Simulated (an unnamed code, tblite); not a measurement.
Cost and result up the ladder for Hf(C5H4Me)2(CCH)2 (C16H16Hf) (33 atoms). The state is a singlet with charge 0. Geometry: PBE-D4/def2-SVP.

```xyz
33

Hf    0.1539   -0.1348   -0.2559
C    -2.1534    0.8199   -0.8547
C    -2.2740    2.0756   -1.6658
C    -2.1006   -0.5188   -1.3608
C    -1.9909   -1.4189   -0.2621
C    -1.9778   -0.6414    0.9398
C    -2.0850    0.7317    0.5713
H    -1.8057    2.9320   -1.1427
H    -3.3408    2.3272   -1.8470
H    -1.7765    1.9603   -2.6482
H    -2.1210   -0.7948   -2.4216
H    -1.9408   -2.5130   -0.3270
H    -1.9220   -1.0310    1.9639
H    -2.0940    1.5852    1.2590
C     1.6393   -1.0003    1.6326
C     1.5502   -0.4424    3.0230
C     0.9120   -2.1128    1.1087
C     1.3323   -2.3423   -0.2382
C     2.3377   -1.3785   -0.5505
C     2.5140   -0.5461    0.5904
H     1.6740    0.6579    3.0205
H     2.3449   -0.8747    3.6680
H     0.5764   -0.6778    3.4960
H     0.1699   -2.7023    1.6619
H     0.9590   -3.1254   -0.9104
H     2.8554   -1.2767   -1.5103
H     3.1937    0.3110    0.6653
C     0.6064    0.1840   -2.3975
C     0.8572    0.4533   -3.5822
H     1.0896    0.7002   -4.6109
C     0.6559    1.8494    0.5934
C     0.9493    2.9773    1.0189
H     1.2114    3.9669    1.3730
```

The unnamed code on 2 threads of AMD EPYC 7R13 on a shared host and a share (18 GiB) of an NVIDIA H100 80GB HBM3. Times are rough, summed over both states, and most runs start from the orbitals of an earlier one. PBE0-D4/def2-TZVP serves as the yardstick here, not as an exact answer. The other state is a triplet.

In the def2 sets Hf takes a core potential; there is no spin–orbit coupling. The xTB rows come from tblite. Single mean-field runs in def2-TZVP are fitted with def2-universal-jkfit.

xTB has no spin-polarisation term.

| level | functions | wall time |
| --- | --- | --- |
| GFN2-xTB | 89 | – |
| GFN1-xTB | 105 | – |
| PBE-D4/def2-TZVP (with forces) | 632 | 34 s |
| PBE0-D4/def2-TZVP | 632 | 34 s |
| r2SCAN-D4/def2-TZVP | 632 | 41 s |

Problem. Estimate what each level gives for the vertical triplet (eV).

Solution. 
| level | vertical triplet (eV) | difference from PBE0-D4/def2-TZVP (eV) |
| --- | --- | --- |
| GFN2-xTB | 2.48 | -0.96 |
| GFN1-xTB | 2.66 | -0.77 |
| PBE-D4/def2-TZVP (with forces) | 3.03 | -0.41 |
| PBE0-D4/def2-TZVP | 3.44 | 0.00 |
| r2SCAN-D4/def2-TZVP | 3.15 | -0.29 |
